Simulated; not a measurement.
Charge is removed step by step from the 6d up level of neutral thorium, starting from [Rn] 6d(up 2, down 0) 7s2. Calculated with a radial shooting solver on a logarithmic mesh with Libxc functionals: scalar-relativistic Kohn-Sham, r2SCAN, spin-polarised, spherical densities, finite nucleus; meta-GGA in the generalised Kohn-Sham scheme; Fermi nuclear charge, rms radius 5.7848 fm.

removed (e),E - E(0) (eV),eigenvalue (eV),E minus straight line (eV)
0,0.000,-3.568,0.000
0.25,1.073,-5.024,-0.576
0.5,2.519,-6.552,-0.779
0.75,4.355,-8.142,-0.591
1,6.595,-9.785,0.000

Removing the whole electron costs 6.595 eV by Delta-SCF, against 3.568 eV from minus the eigenvalue at the starting occupation. Slater's transition state (half an electron removed) gives 6.552 eV. Integrating minus the eigenvalue over the occupation (Janak's theorem) gives 6.594 eV. In this scalar-relativistic scheme the density is built from large components alone, so the theorem holds only approximately. The mean slope of the eigenvalue, de/dn, is 6.22 eV per electron. Ionisation energy of Th in the NIST Atomic Spectra Database: 6.307 eV (measured).

Beside tabulated values, note that scalar-relativistic runs lack spin-orbit coupling.

Run times: 5 timed runs behind this took 0.27 to 0.3 s of wall time each (median 0.27 s), on one thread (processor not recorded).
